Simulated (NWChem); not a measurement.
```
        SMILES  formula       geometry optimised at
-  -----------  -------  --------------------------
A  FC1(F)C=CC1   C4H4F2  B3LYP/6-31G* (spherical d)
B       C=CCOC    C4H8O  B3LYP/6-31G* (spherical d)
C    CC1(O)CC1    C4H8O  B3LYP/6-31G* (spherical d)
D  C[C@H]1CCO1    C4H8O  B3LYP/6-31G* (spherical d)
```

Question: Rank by dipole moment, lowest first, as NWChem gives it at Hartree-Fock/def2-TZVP. Flexible species stand in one conformer each, which need not be the lowest.

Answer: B (1.40 D), C (1.66 D), D (2.06 D), A (2.95 D)
